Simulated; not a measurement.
A set of 12 reactions (redistribution), with CCSD(T)/CBS values in kJ/mol:

```
                                                                                                                                             reaction     ΔE
                                                                                `BN(C)[SiH2]Cl` + `C=C([SiH3])Br` → `BC(=C)Br` + `CN([SiH3])[SiH2]Cl`   65.0
                                                                          `C=CB(C)[SiH3]` + `C[SiH](S)O[SiH3]` → `CB([SiH3])S` + `C=C[SiH](C)O[SiH3]`  -16.3
                                                                        `BN(C)[SiH2]Cl` + `C[SiH2][NH][GeH3]` → `Cl[SiH2][NH][GeH3]` + `BN(C)[SiH2]C`   -8.0
                                                            `C[N](C)[Zn][O][SiH3]` + `Cl[CH2][AlH][Cl]` → `C[N](C)[Zn][Cl]` + `[SiH3]O[CH2][AlH][Cl]`  -25.4
`[SiH3][GeH2][SiH2][GeH2][SiH2][GeH3]` + `[SiH3][SiH2][GeH2][SiH2][GeH3]` → `[SiH3][GeH2][GeH2][SiH2][GeH3]` + `[SiH3][SiH2][SiH2][GeH2][SiH2][GeH3]`    1.5
                                              `S[SiH2][GeH3]` + `[SiH3][GeH2][SiH2][GeH2][GeH3]` → `[GeH3][SiH2][GeH2][SiH2][GeH2][GeH3]` + `[SiH3]S`   -8.8
                                                                                  `B[SiH2][CH2][GeH3]` + `C[AsH]C` → `B[SiH2][AsH]C` + `C[CH2][GeH3]`   -9.5
                                                                                        `BN(C)[SiH2]Cl` + `N#C[SiH3]` → `N#C[SiH2]Cl` + `BN(C)[SiH3]`   20.8
                                                                                                     `B[SiH](N)P` + `FC1BO1` → `N[SiH2]P` + `BB1OC1F`   -7.4
                                                                  `[Cl][GeH2][GeH2][Cl]` + `CS[SiH](F)Cl` → `C[S][GeH2][Cl]` + `F[SiH](Cl)[GeH2][Cl]`   37.8
                                                           `FB(Cl)O[SiH3]` + `[SH][Zr]([Cl])([Cl])[Cl]` → `FB(S)O[SiH3]` + `[Cl][Zr]([Cl])([Cl])[Cl]`  -48.6
                                                                      `[BH2][Zn][SiH3]` + `NB[SiH2][SiH3]` → `[BH2][Zn][NH2]` + `[SiH3]B[SiH2][SiH3]`  147.8
```

Isolated molecules relaxed with PBE0-D4/def2-TZVP; ΔE leaves out vibrations. CCSD(T)/CBS adds triple-zeta CCSD(T) − MP2 to the extrapolated MP2 energy (def2 sets, frozen cores). This one scheme is used for every species. Functionals use def2-TZVPP. B3LYP here is the variant with VWN-RPA as its local correlation; programs differ in this. Elements past krypton have def2 core potentials. For As, Br, Ge, Zr outer-core shells are correlated without core-valence functions, which leaves a few kJ/mol of doubt a bond. Scalar relativity is left out up to krypton. One conformer a species, not always the lowest. Close contacts that the SMILES don't draw, and that count in the energies: Al···Cl 2.46 Å in `Cl[CH2][AlH][Cl]`.

Q: Give the mean, mean absolute and largest difference (level minus CCSD(T)/CBS, kJ/mol) for: PBE-D4, PBE0-D4, B2PLYP, PBE, r2SCAN, PBE0, B3LYP, MP2/def2-TZVPP, SCS-MP2/def2-TZVPP, CCSD/def2-TZVPP, MP2/def2-QZVPP, SCS-MP2/def2-QZVPP, HF/CBS(def2), MP2/CBS(def2). (Estimate.)

A: the program gave:
```tsv
level	mean	mean absolute	largest
PBE-D4	0.2	4.3	17.0
PBE0-D4	0.2	3.6	-10.0
B2PLYP	0.4	2.1	-7.1
PBE	0.8	4.7	13.2
r2SCAN	0.2	1.8	6.0
PBE0	0.8	4.0	12.5
B3LYP	-0.1	3.6	-13.3
MP2/def2-TZVPP	1.5	2.5	8.6
SCS-MP2/def2-TZVPP	0.3	2.7	8.4
CCSD/def2-TZVPP	-0.3	2.3	-11.3
MP2/def2-QZVPP	1.2	2.3	7.0
SCS-MP2/def2-QZVPP	0.1	2.4	-7.9
HF/CBS(def2)	-3.9	10.4	-56.3
MP2/CBS(def2)	1.1	2.1	6.3
```

The largest T1 diagnostic in the set is 0.016, for `[SH][Zr]([Cl])([Cl])[Cl]` (customary mark 0.02).

CCSD(T)/CBS is a level of theory with its own doubt, and the functionals carry their triple-zeta basis error, so these figures describe this set and don't rank the functionals.

Wall times of runs on species here (5 to 20 atoms): PBE-D4/def2-TZVPP single point (46 runs), 0.7 to 7 s each on 2 to 8 threads, plus one NVIDIA H100 GPU for 8 of the runs; PBE0-D4/def2-TZVPP single point (46 runs), 0.65 to 8.5 s each on 2 to 8 threads, plus one NVIDIA H100 GPU for 8 of the runs; MP2/def2-QZVPP single point (39 runs), 5.5 to 55 s each on 2 to 6 threads, plus one NVIDIA H100 GPU for 7 of the runs; PBE0-D4/def2-TZVP relaxation (46 runs), 4.7 s to 6.5 min each on 2 to 8 threads, plus one NVIDIA H100 GPU for 8 of the runs; CCSD(T)/def2-TZVPP single point (42 runs), 4.8 s to 13 min each on 2 to 6 threads, plus one NVIDIA H100 GPU for 8 of the runs; PBE0-D4/def2-TZVP vibrational analysis (32 runs), 17 s to 7.6 min each on 2 to 8 threads, plus one NVIDIA H100 GPU for 2 of the runs. They ran on various AMD EPYC, Arm Neoverse and Intel Xeon processors (where recorded). Some hosts and some GPUs were shared with other jobs. The program was a development build.
